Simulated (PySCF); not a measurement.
A GIAO shielding run with PySCF (density fitting, non-relativistic, gas phase) on SMILES CO[Si@@H](O)[SeH], CH$_{6}$O$_{2}$SeSi:

```
$ OMP_NUM_THREADS=1 python probes_run.py task.json out

{"job": {"kind": "nmr", "xc": "PBE0", "basis": "6-31G*", "pop": true}, "charge": 0, "multiplicity": 1}
C     -1.503111    -1.124871    -0.655377
O     -0.988746     0.083382    -0.164685
Si     0.462570     0.760756    -0.567531
O      0.612807     2.215318     0.189765
Se     2.026656    -0.758153     0.116946
H     -0.848537    -1.981303    -0.414219
H     -1.640158    -1.098655    -1.751374
H     -2.485498    -1.301525    -0.193105
H      0.582678     1.047157    -2.018695
H      0.709270     2.188307     1.147224
H      3.112449    -0.056711    -0.585113
```

Hardware: 1 thread of an Arm Neoverse N1, shared host. The job also computes population analyses, field gradients.

Q: How large is the calculation?

A: 76 electrons, 104 basis functions and 770 auxiliary functions.

Q: How long does it take, and how much memory does it need?

A: 19 s of wall time, with 11 SCF cycles and 5 response iterations; peak memory 0.73 GiB. Times on a shared host scatter by some tens of per cent.

Q: And these other runs on the same molecule and hardware: GIAO shielding at PBE0/aug-cc-pVDZ; GIAO shielding at PBE0/cc-pVDZ; GIAO shielding at PBE0/cc-pVTZ; GIAO shielding at PBE0/def2-SVP; GIAO shielding at PBE0/def2-TZVP; GIAO shielding at PBE0/pcSseg-0?

A: PBE0/aug-cc-pVDZ: 186 functions, 44 s; PBE0/cc-pVDZ: 117 functions, 23 s; PBE0/cc-pVTZ: 251 functions, 69 s; PBE0/def2-SVP: 122 functions, 21 s; PBE0/def2-TZVP: 214 functions, 50 s; PBE0/pcSseg-0: 77 functions, 12 s.
